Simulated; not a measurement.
The radium ion Ra76+, configuration [Ne] 3s2.

Method: scalar-relativistic Kohn-Sham, exchange-only LDA, spin-polarised, spherical densities, point nucleus; computed with a radial shooting solver on a logarithmic mesh with Libxc functionals.

Energy parts (eV):
| part | energy |
|---|---|
| total | -465888.66 |
| kinetic | 565806.40 |
| electron-nucleus | -1059150.11 |
| Hartree | 32020.29 |
| exchange | -4565.24 |

Orbitals (lengths in bohr, moments of r in powers of bohr; r(max) is where P^2 peaks; r(90%) holds 90 % of the orbital's charge):
orbital  occ.  eigenvalue (eV)    r(max)  r(90%)      <r>
1s          2        -111499.3  0.008776  0.0268  0.01455
2s          2        -26106.27   0.05132  0.0940  0.06046
2p          6        -23132.82   0.04324  0.0904  0.05550
3s          2        -10691.03    0.1387   0.213   0.1459

The highest occupied level is 3s at -10691.0 eV. For comparison, the ionisation energy in NIST's Atomic Spectra Database is 10720 eV (theoretical). In exact Kohn-Sham theory the highest level is minus the ionisation energy, but local and semilocal functionals leave it too shallow, through self-interaction and a potential that decays too fast; potentials with the right tail come closer. The density falls to 0.001 e/bohr^3 at r = 0.43 bohr.

Beside tabulated values, note that scalar-relativistic runs lack spin-orbit coupling.

Run time: the calculation behind this needed 0.09 s (wall time) on one thread (processor not recorded).
